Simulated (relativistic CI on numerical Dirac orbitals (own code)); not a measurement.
Radial Dirac CI calculation of Tl⁷⁸⁺.

Command:

```sh
python run_levels.py task.json out
```

Input:

```
atom Tl  Z=81  charge=78  electrons=3
nucleus A=205  rms_radius_fm=5.4759
hamiltonian dirac-coulomb  breit=on  qed=on  c_scale=1.25
orbitals kli  potential=per-configuration
slater_scale 1
correlation none
mixing on
grid step=0.0125 r_max=2
scf mixing=0.4 start=green max_iterations=150 tolerance=2e-08 node_fill=0.05
configurations
  [He] 2s
  [He] 2p
end
```

Output:

```
SCF 1: [He] 2s
 iter      energy (Ha)   residual   last orbital (Ha)
    1     -7767.242611   1.36e+00   -881.49172
    2     -7767.538751   8.18e-01   -868.58842
    3     -7767.708861   2.78e-03   -849.46350
    4     -7767.708835   4.14e-04   -849.44949
    5     -7767.708830   4.35e-07   -849.44591
    6     -7767.708830   4.71e-08   -849.44591
    7     -7767.708830   1.35e-10   -849.44590
SCF 2: [He] 2p
 iter      energy (Ha)   residual   last orbital (Ha)
    1     -7727.049019   1.41e+00   -828.38534
    2     -7727.429215   8.48e-01   -814.15029
    3     -7727.643727   3.76e-03   -793.08772
    4     -7727.643749   4.27e-04   -793.07124
    5     -7727.643751   1.11e-06   -793.06762
    6     -7727.643751   1.98e-08   -793.06761
orbital energies (Ha): 1s -3402.6133  2s -849.4459
configuration averages (Ha): Dirac-Coulomb, Breit, QED
  2s                           -7767.708830    5.287415   10.102578
  2p                           -7727.643751    5.402289    9.517620
levels: no., configuration, term, J, E (cm-1), weight
   1 2s                     2S   1/2              0.0  1.00
   2 2p                     2P*  1/2        1559752.2  1.00
   3 2p                     2P*  3/2       12255234.3  1.00
lowest total energy -7752.318837 Ha
end: converged
```

Against the reference input this run has: speed of light × 1.25. The reference run ends at -8070.262695 Ha with Breit and QED terms. With a changed speed of light or nuclear radius the levels are not those of the real ion, and the QED model is not rescaled.
